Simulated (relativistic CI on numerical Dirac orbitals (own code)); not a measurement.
Electric-dipole transitions in Db⁷⁰⁺

These numbers are calculated, not measured: Dirac-Coulomb-Breit CI, separate exchange-only KLI orbitals for each configuration, a model potential for QED, unscaled Slater integrals (own radial code, finite nucleus).

Configurations in the expansion (outside the closed core [Ar] 3d10): 4s²4p⁵, 4s²4p⁴4d, 4s4p⁶, 4s²4p⁴4f, 4s4p⁵4d, 4s4p⁵4f, 4s²4p³4d4f, 4s4p⁴4d², 4p⁶4d, 4p⁶4f, 4p⁵4d², 4p⁴4d³, 4p⁴4d²4f. Double excitations out of closed p, d and f shells are left out; levels of such configurations are missing from the list, as are those of other unlisted configurations, and high levels can miss mixing partners.

```csv
λ vac (nm),Lower,Upper,A (s⁻¹),log gf,S velocity/length
1.3200,4s²4p⁵ ²P°3/2 [1],4s²4p⁴4d ²P1/2 [33],3.83e+13,0.30,0.92
1.3233,4s²4p⁵ ²P°3/2 [1],4s²4p⁴4d ²P3/2 [32],2.38e+13,0.40,0.89
1.3259,4s²4p⁵ ²P°3/2 [1],4s²4p⁴4d ²D5/2 [31],2.37e+13,0.57,0.92
1.4177,4s²4p⁴4d ⁴D5/2 [3],4s4p⁵4d ²D°3/2 [102],1.30e+13,0.20,1.05
1.4179,4s²4p⁴4d ⁴F9/2 [8],4s4p⁵4d ²F°7/2 [127],1.39e+13,0.53,1.04
1.4237,4s²4p⁴4d ²F7/2 [5],4s4p⁵4d ²F°5/2 [99],1.80e+13,0.52,1.05
1.4400,4s²4p⁴4d ²D5/2 [12],4s4p⁵4d ²P°3/2 [130],1.74e+13,0.33,1.06
1.4421,4s²4p⁴4d ²D5/2 [10],4s4p⁵4d ²D°5/2 [128],1.51e+13,0.45,1.09
1.4466,4s²4p⁴4d ²D3/2 [6],4s4p⁵4d ²D°3/2 [102],1.12e+13,0.15,1.09
1.4562,4s²4p⁴4d ²F7/2 [7],4s4p⁵4d ²D°5/2 [124],1.05e+13,0.30,1.07
1.4625,4s²4p⁴4d ⁴D5/2 [3],4s4p⁵4d ⁴D°5/2 [86],8.51e+12,0.21,1.06
1.4635,4s²4p⁴4d ²F7/2 [5],4s4p⁵4d ²F°7/2 [87],1.01e+13,0.41,1.09
1.4798,4s²4p⁴4d ⁴F9/2 [8],4s4p⁵4d ⁴F°9/2 [123],9.31e+12,0.49,1.10
2.8157,4s²4p⁴4d ²F7/2 [5],4s²4p⁴4f ²G°9/2 [17],1.44e+12,0.23,1.21
2.9193,4s²4p⁵ ²P°3/2 [1],4s²4p⁴4d ²D5/2 [12],3.64e+12,0.45,0.84
2.9205,4s²4p⁴4f ²G°9/2 [17],4s²4p³4d4f ²H11/2 [94],2.86e+12,0.64,0.79
2.9533,4s²4p⁴4f ⁴F°7/2 [16],4s²4p³4d4f ²G9/2 [91],2.25e+12,0.47,0.79
2.9564,4s²4p⁴4f ⁴G°11/2 [21],4s²4p³4d4f ⁴H13/2 [111],2.36e+12,0.64,0.80
2.9615,4s²4p⁵ ²P°3/2 [1],4s²4p⁴4d ²P3/2 [11],2.63e+12,0.14,0.75
3.4502,4s²4p⁴4d ⁴F9/2 [8],4s²4p⁴4f ⁴G°11/2 [21],8.59e+11,0.26,1.23
```

Terms are leading LS components. Brackets give the number of a level in order of energy, since labels repeat. The list gives strong lines, with weight on those to low levels, among the lowest 200 of 2132 levels, so that lines to higher ones, which can be the strongest, are missing. Levels whose partners in the same complex of configurations lie outside the list can be far off, and so can their lines. Rates are taken at the computed energies, electric ones in the length gauge. A velocity-to-length ratio far from 1 marks an uncertain rate.

At this charge energies of transitions that change n are usually good to better than 1 %, and those within a shell (Δn = 0) to a few per cent.

LS names give the leading component of a level, which can be under half, so a name can repeat, a term be missing and a line seem to break the LS rules.

The calculation behind this took 2.5 s on one thread of Arm Neoverse N1. The host was shared, so the time is rough.
